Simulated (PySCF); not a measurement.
Computed vibrations of [Ce(OCH3)2]2+

[Ce(OCH3)2]2+ (singlet). PySCF 2.14.0, RKS PBE0, Ce lcecp-2-SVP with ECP46, O def2-SVP, C def2-SVP, H def2-SVP; non-relativistic Hamiltonian with scalar-relativistic core potentials where named; density fitting; no spin-orbit coupling. Central differences of gradients.

```xyz
11

Ce    0.0000    0.0000   -0.5316
O     1.5076   -0.0092    0.6664
C     2.5048   -0.0095    1.7167
H     3.4733    0.2272    1.2572
H     2.2194    0.7462    2.4608
H     2.5179   -1.0126    2.1654
O    -1.5076    0.0092    0.6664
C    -2.5048    0.0095    1.7167
H    -3.4733   -0.2272    1.2572
H    -2.2194   -0.7462    2.4608
H    -2.5179    1.0126    2.1654
```

Run from Python with OMP_NUM_THREADS=2. Where DIIS fails, smearing, a level shift and second-order steps follow.
It took 2.8 min on 2 threads of Arm Neoverse V2, on a shared host.

Question: What are the harmonic wavenumbers and infrared intensities?

Answer: Modes are labelled in C2; negative numbers are unstable modes, those under 60 cm⁻¹ near the noise; a finer grid moves soft modes by up to 10 cm⁻¹.
```tsv
cm⁻¹	km/mol	symmetry
-43	–	a
-43	–	b
84	1.6	a
178	28.2	b
215	0.0	a
253	70.5	b
292	26.6	a
542	31.0	b
543	0.0	a
1027	477.5	b
1074	152.7	a
1135	2.4	a
1135	5.7	b
1137	12.2	b
1138	0.3	a
1433	12.5	b
1434	39.4	a
1439	1.1	a
1439	49.8	b
1443	19.7	b
1446	0.5	a
3078	14.8	b
3078	6.7	a
3212	12.4	b
3212	0.6	a
3222	4.9	b
3222	6.7	a
```

Question: Is this a minimum?

Answer: Probably not: 2 unstable, though so soft as to be near the noise; the lowest moves the atoms so:
```
Ce   0.00  0.00  0.00
O    0.00  0.01  0.00
C    0.00  0.01  0.00
H    0.07 -0.38 -0.07
H    0.21  0.30 -0.21
H   -0.28  0.14  0.28
O    0.00 -0.01  0.00
C    0.00 -0.01  0.00
H   -0.07  0.38 -0.07
H   -0.21 -0.30 -0.21
H    0.28 -0.14  0.28
```
